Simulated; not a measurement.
Ideal-gas functions of C2H2FGaO2, SMILES `OC1=[CH][Ga]([F])[O]1` at 500 K and 1 bar, from a frequency run at PBE0-D4/def2-TZVP.

Molar mass 146.76 g/mol, point group Cs (symmetry number 1), electronic degeneracy 1, moments of inertia 47.957, 324.651, 372.609 u Å². Harmonic wavenumbers (cm⁻¹, unscaled): 100, 151, 234, 318, 424, 505, 588, 609, 722, 751, 811, 1016, 1070, 1187, 1421, 1592, 3310, 3808.

Use S(trans) = R[1.5 ln M + 2.5 ln T − 1.1517]; rotational temperatures θ = 24.2544 K / I; S(rot) = R[ln(√π/σ · √(T³/θAθBθC)) + 1.5]; for each mode x = 1.438777 ν̃/T, S = R[x/(eˣ − 1) − ln(1 − e⁻ˣ)] and H = RT x/(eˣ − 1); 1 cm⁻¹ = 0.0119627 kJ/mol; R = 8.31446 J/(mol·K).

Q: By hand: the entropy, in J/(mol·K).

A: Translation 181.8. Rotation: θ = 0.5058, 0.0747, 0.0651 K, giving 119.7. Vibration, mode by mode: 18.70, 15.31, 11.76, 9.34, 7.16, 5.90, 4.87, 4.64, 3.59, 3.36, 2.93, 1.84, 1.63, 1.24, 0.72, 0.48, 0.01, 0.00, in all 93.5. Electronic 0.0. Sum 395.0 J/(mol·K).

Q: By hand: H − E and G − E in kJ/mol, counted from the electronic energy.

A: Zero-point energy ½ × 18617 × 0.0119627 = 111.4; thermal vibration 25.2; translation, rotation and pV give 4 RT = 16.6. H − E = 153.2 kJ/mol, and G − E = 153.2 − 500 × 395.0/1000 = -44.3 kJ/mol.

Vibration gives 24 % of the entropy, 18.7 J/(mol·K) of it from the mode under 150 cm⁻¹: soft modes count most, and the harmonic formula is weakest for them. The sum counts one conformer and one mirror image; others add a mixing term.

Wall-clock times of runs on this molecule (8 atoms): PBE0-D4/def2-TZVP relaxation, 36 s; PBE0-D4/def2-TZVP vibrational analysis, 2 min. They ran on 4 threads of Arm Neoverse V2. The hosts were shared, and the program was a development build.
